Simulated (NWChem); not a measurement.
# SiCNCl2 (SMILES N#C[Si](Cl)Cl): name the method

SiCNCl2: 5 atoms, total charge 0, spin state doublet. As SMILES, `N#C[Si](Cl)Cl`. The coordinates come from a PBE0-D4/def2-TZVP relaxation.

```xyz
5

N     1.2016   -1.3213    1.4935
C     0.6798   -0.7110    0.6656
Si   -0.0198    0.1821   -0.7798
Cl   -1.9529   -0.3973   -0.9979
Cl    0.1411    2.1738   -0.4228
```

Orbital energies are those of the mean-field step.

A calculation with NWChem 7.3.0 gave:

The total energy is -1293.8332 Eh and the dipole moment is 2.33 D. The HOMO energy is -10.89 eV. The LUMO energy is -0.80 eV. The ⟨S²⟩ is 0.805 and the largest force is 2.553 eV/Å.

Q: Which of these levels gave the numbers?
A. B3LYP/6-31G* (Cartesian functions)
B. HF/3-21G
C. B3LYP/def2-SVP
D. MP2/def2-SVP

A: B. The others give -1302.3769 Eh (B3LYP/def2-SVP), -1300.4604 Eh (MP2/def2-SVP), -1302.7784 Eh (B3LYP/6-31G* (Cartesian functions)).

Time and hardware: 4 timed runs behind this (inputs of 5 atoms) took 12 to 49 s of wall time each, on one thread of Intel Xeon at 2.3 GHz. Launch command of the longest: `nwchem mol.nw > mol.out`. The hosts were shared with other jobs, which can slow a run.
